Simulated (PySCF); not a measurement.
# Simulated absorption spectrum

Compound: C3H7NO2Si2.
Z-matrix (Å and degrees, GFN2-xTB geometry), rows numbered from 1:
```
C 
Si  1  1.9028
Si  2  2.3195  1  123.38
C   2  1.8782  1  105.32  3  -136.37
N   4  1.1459  2  176.55  1   116.28
O   2  1.7116  1  101.70  3   121.09
C   6  1.2952  2  123.48  1  -131.99
O   7  1.2004  6  125.87  2     0.71
H   1  1.0882  2  111.55  3  -165.29
H   1  1.0876  2  111.54  3   -44.68
H   1  1.0856  2  110.48  3    74.82
H   3  1.4616  2  111.03  1    54.14
H   3  1.4590  2  112.85  1  -178.35
H   3  1.4758  2  106.27  1   -61.14
H   7  1.1045  6  111.69  2  -179.65
```

Method: TDDFT CAM-B3LYP/def2-SVPD, vertical, gas phase, core orbitals frozen in the response in PySCF.

Broadening: Gaussians 0.4 eV wide at half height, area fixed by f = 4.319×10⁻⁹ ∫ε dν̃. The cross-section is σ = 3.8235×10⁻²¹ ε cm², given in Mb (10⁻¹⁸ cm²). The width is an assumption, not a result. The curve ends short of the highest state used, and states not computed would add to its high-energy end.

(E (eV), σ (Mb)): (5.30, 0.00), (5.35, 0.00), (5.40, 0.01), (5.44, 0.02), (5.49, 0.03), (5.54, 0.06), (5.59, 0.12), (5.64, 0.19), (5.69, 0.28), (5.74, 0.38), (5.79, 0.48), (5.84, 0.56), (5.89, 0.59), (5.94, 0.57), (5.99, 0.52), (6.04, 0.45), (6.08, 0.41), (6.13, 0.43), (6.18, 0.58), (6.23, 0.96), (6.28, 1.67), (6.33, 2.79), (6.38, 4.32), (6.43, 6.18), (6.48, 8.13), (6.53, 9.86), (6.58, 11.05), (6.63, 11.56), (6.67, 11.53), (6.72, 11.18), (6.77, 10.88), (6.82, 11.00), (6.87, 11.73), (6.92, 12.98), (6.97, 14.42), (7.02, 15.65)

Q: Where are the band maxima, and which computed states make them?

A: 210 nm (5.90 eV), ε about 150, made up of S1 (100%); 187 nm (6.64 eV), ε about 3000, made up of S2 (92%) (ε in L mol⁻¹ cm⁻¹; maxima over ε = 5, shares over 10%). At its high-energy end, 7.02 eV, the curve is still rising (ε about 4100, from S3 and S4). The states used: S1 5.90 eV (f 0.0023); S2 6.61 eV (f 0.042); S3 7.03 eV (f 0.043); S4 7.20 eV (f 0.025); S5 7.44 eV (f 0.0040); S6 7.47 eV (f 0.017); S7 7.57 eV (f 0.0021); S8 7.62 eV (f 0.010).

Q: Coming from long wavelengths, where does ε first pass 100 L mol⁻¹ cm⁻¹?

A: At about 216 nm (5.74 eV), 0.16 eV below S1.

Q: What would ε be at 6.64 eV, the highest of these maxima, with half the width (0.2 eV)?

A: About 5360 L mol⁻¹ cm⁻¹ against 3030, a factor of about 1.8; a lone state at its own centre would give exactly 2.

Q: On this curve, what absorbance would a 10⁻³ mol/L sample give at 222 nm over a 1 cm path?

A: 222 nm is 5.585 eV, where ε is about 29 L mol⁻¹ cm⁻¹, so A = ε c l ≈ 0.029 (Beer–Lambert, with the gas-phase spectrum and the assumed width).

One conformer stands for the species.

Timing: the TDDFT CAM-B3LYP/def2-SVPD run behind this (15 atoms in its input) took 2 min of wall time on one thread of Arm Neoverse N1, with a peak memory of 1.1 GiB. The host was shared, so the time is rough.
